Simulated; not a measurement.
Results of a calculation; reference values are marked as such.
The lanthanum ion La4+, 53 electrons, occupied as [Kr] 4d10 5s2 5p5.

Level of theory: scalar-relativistic Kohn-Sham, PBE, spin-polarised, spherical densities, finite nucleus; open shells are filled with parallel spins first (spin-orbit coupling, left out, can overturn this in heavy ions); Fermi nuclear charge, rms radius 4.855 fm (a radial shooting solver on a logarithmic mesh with Libxc functionals).

Energy parts (eV):
| part | energy |
|---|---|
| total | -231017.51 |
| kinetic | 244348.65 |
| electron-nucleus | -557060.20 |
| Hartree | 87189.76 |
| exchange-correlation | -5495.73 |

Orbitals (lengths in bohr, moments of r in powers of bohr; r(max) is where P^2 peaks; r(90%) holds 90 % of the orbital's charge):
\begin{tabular}{lrrrr}
orbital & occ. & eigenvalue (eV) & r(max) & r(90%) \\ \hline
1s up & 1 & -38786.92 & 0.01608 & 0.0452 \\
1s down & 1 & -38786.85 & 0.01608 & 0.0452 \\
2s up & 1 & -6206.939 & 0.09094 & 0.166 \\
2s down & 1 & -6206.905 & 0.09094 & 0.166 \\
2p up & 3 & -5567.319 & 0.07313 & 0.153 \\
2p down & 3 & -5567.261 & 0.07313 & 0.153 \\
3s up & 1 & -1357.639 & 0.2604 & 0.418 \\
3s down & 1 & -1357.582 & 0.2604 & 0.418 \\
3p up & 3 & -1153.356 & 0.2548 & 0.424 \\
3p down & 3 & -1153.291 & 0.2548 & 0.424 \\
3d up & 5 & -859.8049 & 0.2101 & 0.407 \\
3d down & 5 & -859.7416 & 0.2101 & 0.407 \\
4s up & 1 & -304.3237 & 0.6081 & 0.939 \\
4s down & 1 & -304.1969 & 0.6082 & 0.939 \\
4p up & 3 & -237.8429 & 0.6351 & 1.01 \\
4p down & 3 & -237.7134 & 0.6352 & 1.01 \\
4d up & 5 & -141.6037 & 0.6711 & 1.15 \\
4d down & 5 & -141.4340 & 0.6712 & 1.15 \\
5s up & 1 & -74.9727 & 1.395 & 2.15 \\
5s down & 1 & -74.0622 & 1.392 & 2.16 \\
5p up & 3 & -57.4615 & 1.551 & 2.44 \\
5p down & 2 & -56.5273 & 1.550 & 2.45 \\
\end{tabular}

The highest occupied level is 5p down at -56.527 eV. The density falls to 0.001 e/bohr^3 at r = 3.35 bohr. The spin density at the nucleus is -1.094 e/bohr^3 (1s -0.360, 2s 0.090, 3s 0.073, 4s 0.263, 5s -1.160). The electron density at the nucleus is 3.648e+05 e/bohr^3 (large components only).

The calculation behind this took 0.27 s on one thread of Arm Neoverse N1. The host was shared with other jobs.
